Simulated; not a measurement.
Reactions of CH$_{5}$BClNO (`NCB(O)Cl`).

Calculated with an electronic-structure code (gas phase, PBE0-D4/def2-TZVP geometries, no zero-point term in ΔE). CCSD(T)/CBS adds triple-zeta CCSD(T) − MP2 to the extrapolated MP2 energy (def2 sets, frozen cores). This one scheme is used for every species. DFT in def2-TZVPP. For Ge, Mg, Se outer-core shells are correlated without core-valence functions, which leaves a few kJ/mol of doubt a bond. Scalar relativity is left out up to krypton. Each species was taken in one conformer, which may not be the lowest. Close contacts that the SMILES don't draw, and that count in the energies: Zn···N 2.48 Å in `NC[CH2][ZnH]`.

| reaction | CCSD/CBS(def2) (kJ/mol) | B2PLYP (kJ/mol) | CCSD(T)/CBS(def2) (kJ/mol) |
| --- | --- | --- | --- |
| `NCB(O)Cl` + `CO[SiH](O)O` → `COB(O)Cl` + `NC[SiH](O)O` | -4 | -7 | -6 |
| `NCB(O)Cl` + H₂Se → `NC[SeH]` + `OBCl` | 39 | 35 | 38 |
| `NCB(O)Cl` + `N=C[SiH2]O` → `N=CB(O)Cl` + `NC[SiH2]O` | -8 | -9 | -9 |
| `NCB(O)Cl` + `CO[SiH](N)F` → `NCBO` + `CO[Si](N)(F)Cl` | -34 | -32 | -34 |
| `NCB(O)Cl` + `C[CH](C)[Mg][OH]` → `NCB(O)O` + `C[CH](C)[Mg][Cl]` | -142 | -144 | -140 |
| `NCB(O)Cl` + `CO[SiH](N)O[SiH3]` → `NCB(N)O` + `CO[SiH](Cl)O[SiH3]` | -73 | -74 | -73 |
| `NCB(O)Cl` + `[F][GeH2][SiH2]Cl` → `NCBCl` + `[OH][GeH]([F])[SiH2]Cl` | 86 | 85 | 85 |
| `NCB(O)Cl` + `S[CH2][ZnH]` → `OB(S)Cl` + `NC[CH2][ZnH]` | -90 | -93 | -93 |
| `NCB(O)Cl` + `CSB(C)N` → `CB(N)B(O)Cl` + `CSCN` | 104 | 102 | 103 |
| `NCB(O)Cl` + `C=C[SiH2]S` → `C=C[SiH2]B(O)Cl` + `NCS` | 133 | 132 | 130 |

Largest T1 diagnostic: 0.014, for `S[CH2][ZnH]`.

Wall times of runs on species here (3 to 15 atoms): PBE0-D4/def2-TZVPP single point (31 runs), 0.56 to 11 s each on 2 to 4 threads, plus one NVIDIA H100 GPU for 2 of the runs; PBE0-D4/def2-TZVP vibrational analysis (21 runs), 4.5 s to 3.6 min each on 2 to 4 threads. They ran on various AMD EPYC, Arm Neoverse and Intel Xeon processors (where recorded). Some hosts and some GPUs were shared, and the program was a development build.
